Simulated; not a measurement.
The numbers below are computed, except where a source is named.
All-electron atom: Bk in [Rn] 5f8 7s2 7p1 (not the ground configuration).

Code: a radial shooting solver on a logarithmic mesh with Libxc functionals. Model: non-relativistic Kohn-Sham, LDA (Slater exchange, Perdew-Wang correlation), spin-unpolarised, spherical densities, point nucleus; relativity is left out, which matters for an element this heavy.

Energy parts (hartree):
part                       energy
total                 -29093.3963
kinetic                29085.7667
electron-nucleus      -69015.1507
Hartree                11299.8012
exchange-correlation    -463.8134

Orbitals (lengths in bohr, moments of r in powers of bohr; r(max) is where P^2 peaks; r(90%) holds 90 % of the orbital's charge):
orbital  occ.  eigenvalue (hartree)  r(90%)   r(max)
1s          2             -4118.750  0.0277  0.01035
2s          2             -722.3599  0.0996  0.05594
2p          6             -700.3384  0.0884  0.04324
3s          2             -185.3572   0.235   0.1507
3p          6             -174.4212   0.227   0.1410
3d         10             -153.9219   0.203   0.1096
4s          2             -48.14973   0.485   0.3265
4p          6             -43.00331   0.488   0.3226
4d         10             -33.36198   0.491   0.3091
4f         14             -19.91433   0.486   0.2591
5s          2             -10.68242   0.976   0.6608
5p          6              -8.61653    1.02   0.6780
5d         10              -4.96222    1.14   0.7199
5f          8              -0.71362    1.69   0.8520
6s          2              -1.60607    2.20    1.410
6p          6              -1.02524    2.50    1.540
7s          2              -0.18090    6.01    3.611
7p          1              -0.08506    7.73    4.475

The highest occupied level is 7p at -2.315 eV. The density falls to 0.001 e/bohr^3 at r = 5.76 bohr. The electron density at the nucleus is 6.591e+05 e/bohr^3.

Time and hardware: the run behind this took 0.12 s on one thread (processor not recorded).
